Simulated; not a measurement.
Species: the americium ion Am16+. Configuration: [Xe] 4f14 5d10 6s1 (the NIST ground configuration). All-electron calculation, scalar-relativistic Kohn-Sham, PBE, spin-unpolarised, spherical densities, point nucleus. Program: a radial shooting solver on a logarithmic mesh with Libxc functionals.

Unscreened Slater integrals over Kohn-Sham orbitals (hartree).

integral      value
F0(6s,6s)   0.76855
F0(6s,5d)   0.88287
G2(6s,5d)   0.15597
F0(6s,5p)   0.90631
G1(6s,5p)  0.093943
F0(6s,5s)   0.92552
G0(6s,5s)  0.058497
F0(5d,5d)    1.1538
F2(5d,5d)   0.61595
F4(5d,5d)   0.42353
F0(5d,5p)    1.2184
F2(5d,5p)   0.64417
G1(5d,5p)   0.80727
G3(5d,5p)   0.51270
F0(5d,5s)    1.2697
G2(5d,5s)   0.57186
F0(5p,5p)    1.2996
F2(5p,5p)   0.70270
F0(5p,5s)    1.3664
G1(5p,5s)   0.90327
F0(5s,5s)    1.4503

Timing: the run behind this took 0.27 s on one thread (processor not recorded).
